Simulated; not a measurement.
The numbers below are computed, except where a source is named.
C I, configuration [He] 2s2 2p2. Level of theory: non-relativistic Kohn-Sham, BLYP, spin-polarised, spherical densities, point nucleus; open shells are filled with parallel spins first (a radial shooting solver on a logarithmic mesh with Libxc functionals).

Radial electron density D(r) = 4 pi r^2 rho(r):

| r (bohr) | D(r) (e/bohr) | spin D(r) |
|---|---|---|
| 0.01292 | 0.2308 | 0.0000719 |
| 0.01604 | 0.3424 | 0.000108 |
| 0.0199 | 0.5035 | 0.000164 |
| 0.0249 | 0.7420 | 0.000252 |
| 0.0309 | 1.063 | 0.000384 |
| 0.03835 | 1.498 | 0.000596 |
| 0.0476 | 2.065 | 0.000946 |
| 0.05907 | 2.773 | 0.00155 |
| 0.07332 | 3.605 | 0.00266 |
| 0.09099 | 4.502 | 0.00473 |
| 0.1129 | 5.352 | 0.00872 |
| 0.1402 | 5.991 | 0.0164 |
| 0.1754 | 6.229 | 0.0316 |
| 0.2176 | 5.903 | 0.0587 |
| 0.2701 | 5.028 | 0.106 |
| 0.3352 | 3.802 | 0.184 |
| 0.416 | 2.596 | 0.302 |
| 0.5163 | 1.794 | 0.465 |
| 0.6408 | 1.582 | 0.669 |
| 0.7954 | 1.843 | 0.881 |
| 0.9871 | 2.228 | 1.04 |
| 1.235 | 2.369 | 1.07 |
| 1.533 | 2.095 | 0.950 |
| 1.902 | 1.529 | 0.719 |
| 2.361 | 0.9142 | 0.461 |
| 2.93 | 0.4432 | 0.246 |
| 3.637 | 0.1716 | 0.108 |
| 4.513 | 0.05170 | 0.0372 |
| 5.601 | 0.01169 | 0.00955 |
| 6.952 | 0.001896 | 0.00171 |

D(r) has 2 maxima, at r = 0.173, 1.20 bohr, and minima at 0.621 bohr, inside which lie 2.14 electrons.

Timing: the run behind this took 0.06 s (wall time) on one thread (processor not recorded).
